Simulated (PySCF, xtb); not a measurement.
CH8FN3Si, SMILES FC[Si](N)(N)N.

GFN2-xTB run with xtb at its own geometry gives an orbital gap of 7.25 eV and a dipole moment of 2.17 D.

Geometry optimised at B3LYP-D3(BJ)/def2-SVP. This is a generated structure with no PubChem entry under its InChIKey; it may be hypothetical. One conformer was computed; it need not be the lowest.

Problem. What does HF/def2-TZVP (PySCF) give? (Estimate from the structure and the level; the computed values follow.)

Solution. gap 14.08 eV (levels -10.75 and 3.33 eV), dipole 1.71 D.
